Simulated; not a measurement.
Reactions of `[NH2][Al]([NH2])[Cl]`.

Program: an electronic-structure code. Geometries: PBE0-D4/def2-TZVP. ΔE: electronic, gas phase. CCSD(T)/CBS adds triple-zeta CCSD(T) − MP2 to the extrapolated MP2 energy (def2 sets, frozen cores). This one scheme is used for every species. Functionals use def2-TZVPP. Elements past krypton have def2 core potentials. For Sb, Se, Te outer-core shells are correlated without core-valence functions, which leaves a few kJ/mol of doubt a bond. Scalar relativity is left out up to krypton. Each species was taken in one conformer, which may not be the lowest.

| reaction | r2SCAN-D4 (eV) | ωB97X-V (eV) | PBE0-D4 (eV) |
| --- | --- | --- | --- |
| `[NH2][Al]([NH2])[Cl]` + `N=C(O)[SiH](N)O` → `N=[C](O)[Al]([NH2])[NH2]` + `N[SiH](O)Cl` | 0.68 | 0.68 | 0.67 |
| `[NH2][Al]([NH2])[Cl]` + `CN[SiH]([SiH3])Cl` → `[NH2][Al]([Cl])[Cl]` + `CN[SiH](N)[SiH3]` | -0.18 | -0.16 | -0.17 |
| `[NH2][Al]([NH2])[Cl]` + ethane → `C[CH2][Al]([NH2])[NH2]` + HCl | 1.94 | 1.91 | 1.88 |
| `[NH2][Al]([NH2])[Cl]` + `CB(C)O[SiH3]` → `[NH2][Al]([NH2])[O][SiH3]` + `CB(C)Cl` | 0.44 | 0.46 | 0.46 |
| `[NH2][Al]([NH2])[Cl]` + `[CH3][Sb]([SiH3])[SH]` → `[NH2][Al]([SH])[Cl]` + `[CH3][Sb]([NH2])[SiH3]` | 0.50 | 0.49 | 0.50 |
| `[NH2][Al]([NH2])[Cl]` + `OC(S)=[Se]` → `[NH2][Al]([SH])[Cl]` + `NC(O)=[Se]` | -0.74 | -0.81 | -0.82 |
| `[NH2][Al]([NH2])[Cl]` + `[SiH3][SiH2]C[TeH]` → `[NH2][Al]([NH2])[SiH2][SiH3]` + `ClC[TeH]` | 2.36 | 2.34 | 2.27 |
| `[NH2][Al]([NH2])[Cl]` + CH₃OH → `C[O][Al]([NH2])[NH2]` + HCl | 0.45 | 0.44 | 0.48 |

(1) Give the CCSD(T)/CBS values in the same order. (Estimate.)

Largest T1 diagnostic: 0.017, for `OC(S)=[Se]`.

Answers

(1) The program gave: 0.67, -0.16, 1.90, 0.44, 0.52, -0.67, 2.42, 0.43 eV.

Wall times of runs on species here (2 to 15 atoms): PBE0-D4/def2-TZVPP single point (23 runs), 0.2 to 7 s each on 2 to 4 threads, plus one NVIDIA H100 GPU for one of the runs; CCSD(T)/def2-TZVPP single point (23 runs), 0.25 s to 7.3 min each on 2 to 4 threads, plus one NVIDIA H100 GPU for one of the runs. They ran on various AMD EPYC, Arm Neoverse and Intel Xeon processors (where recorded). Some hosts and some GPUs were shared, and the program was a development build.
